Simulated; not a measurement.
Reactions of GeH6O2Si, SMILES `O[SiH2][GeH2][OH]`.

Isolated molecules relaxed with PBE0-D4/def2-TZVP; ΔE leaves out vibrations. CCSD(T)/CBS adds triple-zeta CCSD(T) − MP2 to the extrapolated MP2 energy (def2 sets, frozen cores). This one scheme is used for every species. For Ge outer-core shells are correlated without core-valence functions, which leaves a few kJ/mol of doubt a bond. Scalar relativity is left out up to krypton. Each species was taken in one conformer, which may not be the lowest.

Order these by ΔE at CCSD(T)/CBS, lowest first. (Estimate.)
A. `O[SiH2][GeH2][OH]` → `[OH][GeH2][O][SiH3]`
B. `O[SiH2][GeH2][OH]` → `[OH][GeH2][OH]` + `[SiH2]`
C. `O[SiH2][GeH2][OH]` + `C[Si](O)(F)F` → `O[SiH2]C[Si](O)(F)F` + `[OH][GeH3]`
D. `O[SiH2][GeH2][OH]` + `C=N[SiH2]NC` → `C[NH][GeH2][OH]` + `C=N[SiH2][SiH2]O`
E. `O[SiH2][GeH2][OH]` + `[OH][GeH2][GeH3]` → `[OH][GeH2][SiH3]` + `[OH][GeH2][GeH2][OH]`
F. `O[SiH2][GeH2][OH]` + `ClC[SiH2]Cl` → `O[SiH2][GeH3]` + `O[SiH](Cl)CCl`
G. `O[SiH2][GeH2][OH]` → `O[SiH2][O][GeH3]`
H. `O[SiH2][GeH2][OH]` + `C[SiH](N)O` → `C[SiH](O)N[SiH2]O` + `[OH][GeH3]`

G (-126.3 kJ/mol), F (-94.8 kJ/mol), H (-77.1 kJ/mol), A (-56.2 kJ/mol), C (-13.3 kJ/mol), D (+50.6 kJ/mol), E (+64.8 kJ/mol), B (+284.3 kJ/mol).

Largest T1 diagnostic: 0.014, for `[SiH2]`.

Wall-clock times of runs on species here: PBE0-D4/def2-TZVP vibrational analysis (13 runs), 0.9 s to 4 min each. They ran on 2 to 4 threads of various AMD EPYC, Arm Neoverse and Intel Xeon processors (where recorded). Some shared hosts; development build.
